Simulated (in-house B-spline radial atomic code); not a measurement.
A calculation on At VIII (At7+): its settings, and results tabulated from the run. All numbers are computed (scalar-relativistic (X2C) M06-L, spin-polarised, spherical fractional occupations; Fermi nucleus of rms radius 5.53912 fm) with a radial B-spline atomic code at the basis-set limit, not measured.

Command:
```bash
python run_scf.py task.json out
```
Settings (nuclear radius in fm, mass in u):
```
Z                85
configuration    [Xe] 4f14 5d10
hamiltonian      x2c
method           m06l
spin_polarised   True
nucleus          fermi
rms_radius       5.53912
atomic_mass      209.98715
speed_of_light   137.035999084
```

Output (hartree, bohr):
```
 radial grid: 66 intervals, B-splines of order 8, outer radius 18.8312 bohr

 iter        energy (Eh)    residual
    1      -22861.825027    3.28e-01
    2      -22861.878319    8.16e-03
    3      -22861.878832    3.03e-03
    4      -22861.878855    1.52e-03
    5      -22861.878863    1.69e-04
    6      -22861.878863    1.78e-04
    7      -22861.878864    2.66e-04
    8      -22861.878863    3.55e-04
    9      -22861.878861    3.63e-04
   10      -22861.878861    3.10e-04
   11      -22861.878861    2.25e-04
   12      -22861.878861    1.00e-04
   13      -22861.878861    1.19e-04
   14      -22861.878846    1.06e-03
   15      -22861.878857    5.36e-04
   48      -22861.878865    3.65e-04
   49      -22861.878865    3.58e-04
   50      -22861.878865    8.17e-05
   51      -22861.878865    6.16e-05
   52      -22861.878865    1.07e-04
   53      -22861.878865    9.53e-05
   54      -22861.878865    6.48e-05
   55      -22861.878865    4.10e-05
   56      -22861.878865    4.54e-06
   57      -22861.878865    2.81e-06
   58      -22861.878865    2.66e-06
   59      -22861.878865    2.04e-06
   60      -22861.878865    1.63e-06
   61      -22861.878865    1.09e-06
   62      -22861.878865    3.95e-07

 total energy                    -22861.87887
 kinetic                           26984.3000
 electron-nucleus                 -57940.2021
 Hartree                            8511.9077
 exchange-correlation               -417.8844

 orbital      occ     eigenvalue          <r>       <r^2>       <1/r>       r_max
 1s up      1.000     -3516.2101    0.0143981 0.000295704     121.152     0.00827
 1s down    1.000     -3516.2101    0.0143981 0.000295704     121.152     0.00827
 2s up      1.000      -641.2896    0.0633434  0.00482297     28.7166     0.05409
 2s down    1.000      -641.2896    0.0633434  0.00482297     28.7166     0.05409
 2p up      3.000      -548.9171    0.0581088  0.00415062     22.2991     0.04484
 2p down    3.000      -548.9171    0.0581088  0.00415062     22.2991     0.04484
 3s up      1.000      -159.5005     0.165057   0.0313308     10.2529      0.1533
 3s down    1.000      -159.5005     0.165057   0.0313308     10.2529      0.1533
 3p up      3.000      -132.9947     0.167339   0.0326055     8.56576      0.1536
 3p down    3.000      -132.9947     0.167339   0.0326055     8.56576      0.1536
 3d up      5.000      -105.7323     0.152818   0.0273298     7.84157      0.1258
 3d down    5.000      -105.7323     0.152818   0.0273298     7.84157      0.1258
 4s up      1.000       -40.3112     0.362737    0.148575     4.28144       0.344
 4s down    1.000       -40.3112     0.362737    0.148575     4.28144       0.344
 4p up      3.000       -31.5261     0.386328    0.169647     3.67585      0.3629
 4p down    3.000       -31.5261     0.386328    0.169647     3.67585      0.3629
 4d up      5.000       -21.3044     0.405772    0.189858     3.26732      0.3691
 4d down    5.000       -21.3044     0.405772    0.189858     3.26732      0.3691
 5s up      1.000       -10.0602     0.793062    0.702544     1.77681      0.7413
 5s down    1.000       -10.0602     0.793062    0.702544     1.77681      0.7413
 5p up      3.000        -7.5327      0.88952    0.886781     1.50888      0.8218
 5p down    3.000        -7.5327      0.88952    0.886781     1.50888      0.8218
 4f up      7.000       -10.3615     0.417216    0.206551     2.88478      0.3288
 4f down    7.000       -10.3615     0.417216    0.206551     2.88478      0.3288
 5d up      5.000        -4.5518      1.07659      1.3129     1.21086      0.9547
 5d down    5.000        -4.5518      1.07659      1.3129     1.21086      0.9547
```

Time taken, with all properties: 4.1 s on 1 thread of Arm Neoverse V2, on a shared host.

States collapsed into the nucleus by a negative tau potential were left out of the aufbau.

The next ion did not converge.

One-electron X2C: radii and densities carry no picture-change correction, so inner-shell <1/r> comes out high (for 1s by about 2 % at Z = 33, 5 % at 54, 10 % at 75, 30 % at 118) and <r> low.
